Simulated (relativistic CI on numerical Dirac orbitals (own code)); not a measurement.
Radial Dirac CI calculation of F⁵⁺.

Command:

```sh
python run_levels.py task.json out
```

Input:

```
atom F  Z=9  charge=5  electrons=4
nucleus A=19  rms_radius_fm=2.8976
hamiltonian dirac-coulomb  breit=on  qed=on  c_scale=1
orbitals kli  potential=per-configuration
slater_scale 1
correlation none
mixing on
grid step=0.0125 r_max=17.1
scf mixing=0.4 start=green max_iterations=150 tolerance=2e-08 node_fill=0.5
configurations
  [He] 2s2
  [He] 2s 2p
  [He] 2p2
  [He] 2p 3s
  [He] 2p 3p
end
```

Output:

```
SCF 1: [He] 2s2
 iter      energy (Ha)   residual   last orbital (Ha)
    1       -87.617131   9.40e-01     -6.97303
    2       -87.904273   5.43e-01     -6.35440
    3       -88.024392   1.06e-02     -5.62003
    4       -88.024625   3.74e-03     -5.61924
    5       -88.024363   6.27e-05     -5.61313
    6       -88.024363   2.04e-06     -5.61325
    7       -88.024363   3.82e-07     -5.61325
    8       -88.024363   3.33e-09     -5.61325
SCF 2: [He] 2s 2p
 iter      energy (Ha)   residual   last orbital (Ha)
    1       -87.049866   9.22e-01     -6.73980
    2       -87.411854   5.29e-01     -6.01985
    3       -87.568174   6.01e-02     -5.30187
    4       -87.567699   4.14e-03     -5.19879
    5       -87.567550   9.80e-05     -5.18569
    6       -87.567547   7.08e-05     -5.18521
    7       -87.567549   1.84e-06     -5.18543
    8       -87.567549   1.01e-06     -5.18543
    9       -87.567549   1.76e-08     -5.18543
SCF 3: [He] 2p2
 iter      energy (Ha)   residual   last orbital (Ha)
    1       -86.228961   9.63e-01     -6.73980
    2       -86.693032   5.44e-01     -5.94145
    3       -86.901176   1.47e-02     -5.06691
    4       -86.901528   3.69e-03     -5.07356
    5       -86.901444   1.44e-04     -5.06199
    6       -86.901446   3.71e-05     -5.06234
    7       -86.901446   6.26e-07     -5.06243
    8       -86.901446   1.68e-08     -5.06243
SCF 4: [He] 2p 3s
 iter      energy (Ha)   residual   last orbital (Ha)
    1       -83.844913   8.84e-01     -2.57571
    2       -84.061092   5.05e-01     -2.44593
    3       -84.143372   1.07e-02     -2.29206
      ... 6 steps not shown
SCF 5: [He] 2p 3p
 iter      energy (Ha)   residual   last orbital (Ha)
    1       -83.674332   8.75e-01     -2.46798
    2       -83.899150   4.99e-01     -2.31877
    3       -83.986483   1.01e-02     -2.14484
    4       -83.987115   3.95e-03     -2.13902
    5       -83.987049   1.51e-04     -2.13389
    6       -83.987052   4.30e-05     -2.13389
    7       -83.987054   1.53e-06     -2.13386
    8       -83.987054   4.93e-08     -2.13386
    9       -83.987054   1.02e-08     -2.13386
orbital energies (Ha): 1s -30.2820  2s -5.6133
configuration averages (Ha): Dirac-Coulomb, Breit, QED
  2s2                            -88.024363    0.009868    0.007557
  2s 2p                          -87.567549    0.009846    0.007252
  2p2                            -86.901446    0.009903    0.006939
  2p 3s                          -84.143932    0.009448    0.007029
  2p 3p                          -83.987054    0.009468    0.006955
levels: no., configuration, term, J, E (cm-1), weight
   1 2s2                    1S   0                0.0  0.94
   2 2s 2p                  3P*  0            97290.4  1.00
   3 2s 2p                  3P*  1            97549.0  1.00
   4 2s 2p                  3P*  2            98121.3  1.00
   5 2s 2p                  1P*  1           198969.9  1.00
   6 2p2                    3P   0           253284.1  1.00
   7 2p2                    3P   1           253573.2  1.00
   8 2p2                    3P   2           254071.8  1.00
   9 2p2                    1D   2           284797.0  1.00
  10 2p2                    1S   0           353793.2  0.93
  11 2p 3s                  3P*  0           871695.9  1.00
  12 2p 3s                  3P*  1           871987.3  1.00
  13 2p 3s                  3P*  2           872646.3  1.00
  14 2p 3s                  1P*  1           881305.4  1.00
lowest total energy -88.111919 Ha
end: converged
```

Against the reference input this run has: node fill of the KLI weights 0.5. The reference run ends at -88.114909 Ha with Breit and QED terms.
